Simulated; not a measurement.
PBE exchange is replaced step by step with exact exchange (0 % is PBE, 25 % PBE0; no dispersion term), basis def2-TZVP. System: the cluster Si₃C (the lowest singlet isomer of a short search). The state is a singlet with charge 0. Geometry: r2SCAN-D4/def2-TZVP.

Geometry of the singlet:

```xyz
4

Si    0.8566    1.0423    1.2295
Si   -0.7162    0.8422   -0.4859
Si    0.2581   -1.0827    0.4676
C    -0.3985   -0.8018   -1.2112
```

At PBE-D4/def2-TZVP, PBE0-D4/def2-TZVP the restricted singlet is unstable: a solution with broken spin symmetry lies lower. The restricted singlet is unstable towards broken spin symmetry at other levels; at PBE with 5 % exact exchange/def2-TZVP, PBE with 10 % exact exchange/def2-TZVP, PBE with 15 % exact exchange/def2-TZVP, PBE with 35 % exact exchange/def2-TZVP and others this wasn't settled. The geometry of the singlet was relaxed on an unsound state (restricted singlet, unstable towards broken spin symmetry). At PBE0-D4/def2-TZVP a triplet of charge 0 lies 0.29 eV below the restricted singlet, each at its own geometry. The structure comes from a short search, and lower isomers may exist.

| exact exchange (%) | HOMO (eV) | LUMO (eV) | gap (eV) |
| --- | --- | --- | --- |
| 0 | -5.09 | -4.48 | 0.61 |
| 5 | -5.27 | -4.34 | 0.94 |
| 10 | -5.46 | -4.19 | 1.27 |
| 25 | -6.03 | -3.75 | 2.28 |
| 35 | -6.42 | -3.45 | 2.96 |
| 50 | -7.00 | -3.01 | 3.99 |

(1) Estimate the row for 15 %.

Results:

(1) 
```tsv
exact exchange (%)	HOMO (eV)	LUMO (eV)	gap (eV)
15	-5.65	-4.04	1.61
```

Cost: 7 timed runs behind this (inputs of 4 atoms) took 0.95 to 1.5 s of wall time each (median 1.1 s), on 4 threads of Arm Neoverse V2. Of these: PBE-D4/def2-TZVP single point, 0.95 s; PBE0-D4/def2-TZVP single point, 1.5 s. Launch command: `dft run in.yaml --threads 4 --pin off --events-out ev --progress --plain --max-ram 3916MiB`. Each time covers all that its run computed. The hosts were shared, and the program was a development build.
